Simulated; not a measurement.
Kinetic energies: the exact non-interacting value of the Kohn-Sham orbitals and orbital-free approximations, as 100 (|E| - |E exact|)/|E exact|, negative where the magnitude is too small. Species: Li [He] 2s1; Pb3+ [Xe] 4f14 5d10 6s1; Cn [Rn] 5f14 6d10 7s2; Bi [Hg] 6p3; B+ [He] 2s2. Method: non-relativistic Kohn-Sham, PBE, spin-polarised, spherical densities, point nucleus; computed with a radial shooting solver on a logarithmic mesh with Libxc functionals. Every spin shell is full or empty, so the densities are truly spherical. Functionals are evaluated on that one density, not self-consistently.

functional            Li     Pb3+       Cn       Bi       B+
exact (hartree)  7.41580  19521.5  40936.4  20094.7  24.2139
Thomas-Fermi      -10.26    -4.58    -4.13    -4.55   -10.35
von Weizsacker     -2.71   -64.89   -68.40   -65.04    -8.20
TF + vW           +87.03   +30.54   +27.46   +30.41   +81.45
TF + vW/5          +9.20    +2.45    +2.19    +2.44    +8.01
APBEK              +0.28    +0.05    +0.05    +0.05    -0.14
Perdew 92          +0.57    -0.67    -0.61    -0.66    -0.13
Thakkar            +0.59    -0.78    -0.86    -0.78    +0.06
Pearson            -4.09    -0.83    -0.74    -0.82    -4.38
LKT               +57.62   +15.77   +14.03   +15.70   +52.83
DePristo-Kress     -0.28    -0.19    -0.20    -0.19    -1.60
Ernzerhof          +3.36    -0.47    -0.45    -0.46    +1.88

Time and hardware: 5 timed runs behind this took 0.09 to 0.36 s of wall time each (median 0.29 s), on one thread (processor not recorded).
